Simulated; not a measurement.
Results of a calculation; reference values are marked as such.
Problem. Species: Hs II. Configuration: [Rn] 5f14 6d5 7s2. Level of theory: scalar-relativistic Kohn-Sham, LDA (Slater exchange, Perdew-Wang correlation), spin-polarised, spherical densities, point nucleus; open shells are filled with parallel spins first (spin-orbit coupling, left out, can overturn this in heavy ions) (a radial shooting solver on a logarithmic mesh with Libxc functionals). Some entries of the table are withheld. Estimate them.

orbital,occ.,eigenvalue (Ry),r(max) (bohr),<1/r> (bohr^-1)
1s up,1,-12865.35,0.005750,173.7
1s down,1,-12865.35,0.005750,173.7
2s up,1,-2573.501,0.03665,40.88
2s down,1,-2573.491,0.03665,40.88
2p up,3,-1971.761,0.03348,29.83
2p down,3,-1971.752,0.03348,29.83
3s up,1,-682.4064,0.1056,14.64
3s down,1,-682.4018,0.1056,14.64
3p up,3,-521.2753,0.1134,11.65
3p down,3,-521.2707,0.1134,11.65
3d up,5,-418.0361,0.09360,10.55
3d down,5,-418.0290,0.09360,10.55
4s up,1,-190.9020,0.2341,6.400
4s down,1,-190.8936,0.2341,6.400
4p up,3,-138.8027,0.2599,5.264
4p down,3,-138.7945,0.2599,5.264
4d up,5,-99.50391,0.2625,4.724
4d down,5,-99.49455,0.2625,4.724
4f up,7,-61.86325,0.2218,4.375
4f down,7,-61.85443,0.2218,4.375
5s up,1,-47.94155,0.4690,3.013
5s down,1,-47.92338,0.4690,3.013
5p up,3,-30.78804,0.5346,2.480
5p down,3,-30.77076,0.5346,2.480
5d up,5,-16.74763,0.5904,2.105
5d down,5,-16.72800,0.5905,2.106
6s up,1,-8.54543,0.9502,1.324
6s down,1,-8.45894,0.9478,1.333
6p up,3,-4.26018,1.162,1.009
6p down,3,-4.10752,1.155,1.019
5f up,7,(1),0.6704,1.624
5f down,7,(2),0.6698,1.633
7s up,1,-1.23761,2.252,0.4957
6d up,5,-1.12612,1.576,0.6600
7s down,1,-1.08756,2.297,0.4756
6d down,0,-0.93813,1.567,0.6500

Solution. 
(1) 5f up eigenvalue (Ry): -3.89660
(2) 5f down eigenvalue (Ry): -3.85251

Time and hardware: the calculation behind this took 0.5 s (wall time) on one thread (processor not recorded).
